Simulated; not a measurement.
`N[SiH]([SiH3])Cl` + `CC(=N)CI` → `N=C([SiH3])CI` + `C[SiH](N)Cl`  (formal exchange of groups at the Si–Si bond)

Computed with an electronic-structure code on PBE0-D4/def2-TZVP structures; ΔE is electronic, products minus reactants. CCSD(T)/CBS is the MP2 limit (def2-TZVPP, def2-QZVPP) plus CCSD(T) − MP2 in def2-TZVPP, frozen cores. DFT in def2-TZVPP. B3LYP here is the variant with VWN-RPA as its local correlation; programs differ in this. Elements past krypton have def2 core potentials. For I outer-core shells are correlated without core-valence functions, which leaves a few kJ/mol of doubt a bond. Each species was taken in one conformer, which may not be the lowest.

| level | ΔE (kJ/mol) | difference from CCSD(T)/CBS |
| --- | --- | --- |
| PBE-D4 | -4.4 | 11.9 |
| PBE0-D4 | -5.0 | 11.3 |
| B3LYP-D4 | -13.1 | 3.2 |
| ωB97X-V | -10.9 | 5.4 |
| B2PLYP | -15.4 | 0.9 |
| PBE | -3.2 | 13.1 |
| r2SCAN | -11.7 | 4.6 |
| PBE0 | -3.9 | 12.4 |
| HF/def2-TZVPP | -12.3 | 4.0 |
| MP2/def2-TZVPP | -21.7 | -5.4 |
| SCS-MP2/def2-TZVPP | -20.5 | -4.2 |
| CCSD/def2-TZVPP | -14.9 | 1.4 |
| CCSD(T)/def2-TZVPP | -15.7 | 0.6 |
| SCS-MP2/def2-QZVPP | -21.0 | -4.7 |
| HF/CBS(def2) | -12.9 | 3.4 |
| MP2/CBS(def2) | -22.4 | -6.1 |
| CCSD(T)/CBS | -16.3 | 0 |

Largest T1 diagnostic among the species: 0.011.

In def2-TZVPP, CCSD(T) changes the Hartree–Fock value by −3.4 kJ/mol (the triples alone add −0.8 kJ/mol) and MP2 changes it by −9.5 kJ/mol.

CCSD(T)/CBS has its own doubt, a few kJ/mol and more with outer-core shells, so smaller differences from it don't rank the levels.

Wall times of runs on species here (10 to 11 atoms): PBE-D4/def2-TZVPP single point (4 runs), 2.7 to 4.1 s each on 2 to 4 threads; CCSD(T)/def2-TZVPP single point (4 runs), 6 s to 6.9 min each on 2 to 4 threads, plus one NVIDIA H100 GPU for one of the runs. They ran on AMD EPYC 7R13 or Arm Neoverse V1 (where recorded). Some hosts and some GPUs were shared, and the program was a development build.
